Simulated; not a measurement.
A geometry optimisation was started from the structure below. GaCl3 (intended: SMILES [Cl][Ga]([Cl])[Cl]), positions of Ga1 and Cl2 exchanged.

```xyz
4

Ga    -1.7623    -1.1121    -0.1739
Cl    -0.0014    -0.0001    -0.0060
Cl     0.0969     1.9524    -0.7474
Cl     1.6668    -0.8402     0.9273
```
Charge 0, spin multiplicity 1.

Level of theory: PBE0-D3(BJ)/def2-TZVP, restricted as run.

After 19 energy evaluations the energy has fallen by 103.0 kcal/mol and it ends as a complex of ClGa + Cl2 (closest contact Cl2···Cl3 3.0 Å), SMILES ClCl.[Cl][Ga]. Against the start: No longer counted as bonds: Ga1–Cl2 (2.09 → 3.07 Å), Cl2–Cl3 (2.09 → 2.98 Å). Newly counted as bonds: Ga1–Cl3 (3.63 → 2.26 Å). The end point (Cs): minimum of the loosely bound pieces.

Final geometry:
```xyz
4

Ga    -1.9768    -0.1960    -0.6163
Cl     0.9349    -0.0745     0.3587
Cl    -0.9442     1.7658    -1.0419
Cl     1.9861    -1.4953     1.2995
```

Another start of this set ends 87.4 kcal/mol lower at this level (the intended structure, SMILES [Cl][Ga]([Cl])[Cl]; D3h). Distances between the pieces and their soft modes are only loosely converged. Bonds are judged by distance (1.2 times the sum of covalent radii, 1.32 for bridging hydrogen, 1.5 where pieces are held stiffly; atoms across a flat four-ring of two O, N, S or halogen bridges, and doubly bridged s-block atoms, are not joined).
